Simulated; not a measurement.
Ce, 58 electrons, occupied as [Xe] 4f1 5d1 6s2.

Method: Dirac Kohn-Sham, PBE, spin-unpolarised, spherical densities, point nucleus; open shells fill j = l - 1/2 first; computed with a radial shooting solver on a logarithmic mesh with Libxc functionals.

Energy parts (eV):
total: -241234.24
kinetic: 258833.32
electron-nucleus: -587611.82
Hartree: 93260.12
exchange-correlation: -5715.86

Orbitals (lengths in bohr, moments of r in powers of bohr; r(90%) holds 90 % of the orbital's charge):
| orbital | occ. | eigenvalue (eV) | <r^2> | r(90%) |
|---|---|---|---|---|
| 1s1/2 | 2 | -40235.87 | 0.0008207 | 0.0443 |
| 2s1/2 | 2 | -6439.476 | 0.01300 | 0.163 |
| 2p1/2 | 2 | -6079.440 | 0.009534 | 0.145 |
| 2p3/2 | 4 | -5632.836 | 0.01080 | 0.153 |
| 3s1/2 | 2 | -1386.538 | 0.08862 | 0.409 |
| 3p1/2 | 2 | -1234.157 | 0.08352 | 0.403 |
| 3p3/2 | 4 | -1146.391 | 0.09106 | 0.420 |
| 3d3/2 | 4 | -880.1335 | 0.07457 | 0.394 |
| 3d5/2 | 6 | -861.2885 | 0.07671 | 0.399 |
| 4s1/2 | 2 | -280.4811 | 0.4583 | 0.915 |
| 4p1/2 | 2 | -223.8956 | 0.4897 | 0.954 |
| 4p3/2 | 4 | -205.0493 | 0.5309 | 0.994 |
| 4d3/2 | 4 | -112.1920 | 0.6331 | 1.11 |
| 4d5/2 | 6 | -108.8904 | 0.6497 | 1.12 |
| 5s1/2 | 2 | -40.4668 | 2.591 | 2.18 |
| 5p1/2 | 2 | -25.0635 | 3.293 | 2.49 |
| 5p3/2 | 4 | -22.3219 | 3.622 | 2.61 |
| 4f5/2 | 1 | -5.4722 | 1.612 | 1.90 |
| 4f7/2 | 0 | -5.1410 | 1.654 | 1.93 |
| 6s1/2 | 2 | -3.7283 | 21.48 | 6.39 |
| 5d3/2 | 1 | -3.1440 | 10.32 | 4.68 |
| 5d5/2 | 0 | -2.9434 | 10.85 | 4.81 |
| 6p1/2 | 0 | -1.4670 | 37.67 | 8.60 |
| 6p3/2 | 0 | -1.2881 | 41.66 | 9.04 |

The highest occupied level is 5d3/2 at -3.144 eV. The configuration is held as typed, so some empty levels lie below it. Summed over all electrons, <r^2> = 93.15 bohr^2, which gives a Langevin (diamagnetic) susceptibility term of -73.8 x 10^-6 cm^3/mol. The density falls to 0.001 e/bohr^3 at r = 5.44 bohr.

Timing: the calculation behind this took 0.23 s (wall time) on one thread (processor not recorded).
